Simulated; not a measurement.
Results of a calculation; reference values are marked as such.
The nuclear charge of neutral darmstadtium is varied continuously with 110 electrons held in [Rn] 5f14 6d9 7s1 (a fixed model configuration). Code: a radial shooting solver on a logarithmic mesh with Libxc functionals. Model: non-relativistic Kohn-Sham, LDA (Slater exchange, Perdew-Wang correlation), spin-polarised, spherical densities, point nucleus; open shells are filled with parallel spins first (spin-orbit coupling, left out, can overturn this in heavy ions); relativity is left out, which matters for an element this heavy. By the Hellmann-Feynman theorem dE/dZ = E(electron-nucleus)/Z, the electronic potential at the nucleus.

Z       E (hartree)  E(electron-nucleus)/Z (hartree)  HOMO  e(HOMO) (eV)  <r> HOMO (bohr)
109.75  -39006.8917                         -843.031    7s        -2.668            3.834
110     -39217.9649                         -845.554    7s        -4.266            3.633
110.25  -39429.6682                         -848.072    7s        -5.982            3.472
110.5   -39642.0005                         -850.586    7s        -7.803            3.338
110.75  -39854.9608                         -853.097    7s        -9.719            3.223
111     -40068.5486                         -855.605    7s       -11.724            3.122

The central difference of E at Z = 110 is -845.553 hartree, to compare with the third column; the second derivative is -10.1 hartree.

Timing: 6 timed runs behind this took 0.28 to 0.3 s of wall time each (median 0.29 s), on one thread (processor not recorded).
